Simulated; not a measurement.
Reactions of `CC1=C[SiH2]1`.

Computed with an electronic-structure code on PBE0-D4/def2-TZVP structures; ΔE is electronic, products minus reactants. CBS: MP2 limit from def2 TZ/QZ plus the TZ coupled-cluster correction, frozen cores. This one scheme is used for every species, atoms too. Functionals use def2-TZVPP. B3LYP here is the variant with VWN-RPA as its local correlation; programs differ in this. Open shells (•) are unrestricted, without spin–orbit coupling. Spin–orbit coupling would lower the free atoms: a little for C, Si. def2 core potentials past Kr. Bonds to Br, I are less sure, by a few kJ/mol each and by 10 to 20 or more in all where they break to atoms, as the def2 sets lack core-valence functions. Scalar relativity is left out up to krypton. One conformer a species, not always the lowest.

| reaction | HF/CBS(def2) (kJ/mol) | B3LYP-D4 (kJ/mol) | ωB97X-V (kJ/mol) | ωB97M-V (kJ/mol) |
| --- | --- | --- | --- | --- |
| `CC1=C[SiH2]1` + HI → `IC1=C[SiH2]1` + CH₄ | 11 | -4 | 5 | 4 |
| `CC1=C[SiH2]1` → `CC#C[SiH3]` | -67 | -45 | -31 | -33 |
| `CC1=C[SiH2]1` + `NCBO` → `COBCN` + `C1=C[SiH2]1` | 66 | 84 | 83 | 86 |
| `CC1=C[SiH2]1` + `[NH2][Al]([F])[Br]` → `C[NH][Al]([F])[Br]` + `C1=C[SiH2]1` | 58 | 62 | 60 | 62 |
| `CC1=C[SiH2]1` → 3 C• + 6 H• + Si• | 2854 | 3827 | 3837 | 3839 |
| `CC1=C[SiH2]1` → `C1=C[SiH2]1` + `[CH2]` (triplet) | 308 | 450 | 465 | 457 |
| `CC1=C[SiH2]1` + H–F → `FC1=C[SiH2]1` + CH₄ | 40 | 41 | 41 | 43 |

Give the CCSD(T)/CBS values in the same order. (Best estimate.)

The calculation gave: -5, -42, 87, 63, 3821, 454, 57 kJ/mol.

Largest T1 diagnostic: 0.014, for `FC1=C[SiH2]1`.

Wall-clock times of runs on species here (2 to 13 atoms): PBE0-D4/def2-TZVPP single point (13 runs), 0.15 to 5.5 s each; PBE0-D4/def2-TZVP vibrational analysis (11 runs), 1.2 s to 3 min each. They ran on 2 to 4 threads of various AMD EPYC, Arm Neoverse and Intel Xeon processors (where recorded). Some hosts were shared, so the times are rough. The program was a development build.
